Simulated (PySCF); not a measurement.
**Radial density of Rn²⁺ (radon, charge +2)**

r2SCAN, [Xe] 4f14 5d10 6s2 6p3 7s1, high-spin 5S determinant (an excited configuration). All numbers are calculated (PySCF 2.14, the spin-free X2C one-electron Hamiltonian (Gaussian nucleus), in aug-cc-pwCVTZ-DK3).

| r (bohr) | 4πr²ρ (e/bohr) | 4πr²(ρα − ρβ) |
| --- | --- | --- |
| 0.0135 | 115.4 | 0.0191 |
| 0.0227 | 110.6 | 0.0470 |
| 0.0382 | 158.0 | 0.0522 |
| 0.0642 | 143.4 | -0.0081 |
| 0.108 | 146.5 | 0.0916 |
| 0.182 | 115.2 | -0.0037 |
| 0.306 | 106.9 | 0.1909 |
| 0.514 | 52.12 | 0.1520 |
| 0.865 | 27.59 | 0.1341 |
| 1.45 | 8.724 | 1.1701 |
| 2.45 | 2.230 | 1.5174 |
| 4.12 | 0.4466 | 0.4383 |
| 6.92 | 0.03115 | 0.0311 |
| 11.6 | 1.784e-05 | 0.0000 |

Densities and radii are taken from the X2C orbitals without a picture-change correction, which distorts them close to the nucleus.

Spin-orbit coupling, which splits the p, d and f shells strongly at this Z, is absent. Spin-orbit coupling is strong in this species (close to jj coupling), so the high-spin LS determinant is a model state, not a physical level. The outer electron is Rydberg-like, and this basis confines it to a smaller radius and binds it less than a complete one would.

Q: Where is the radial spin density 4πr²(ρα − ρβ) most negative, and why is it negative at all?

A: Around r = 0.0642 bohr, down to -0.0081 e/bohr: exchange with the open shell polarises the paired shells in an unrestricted calculation.
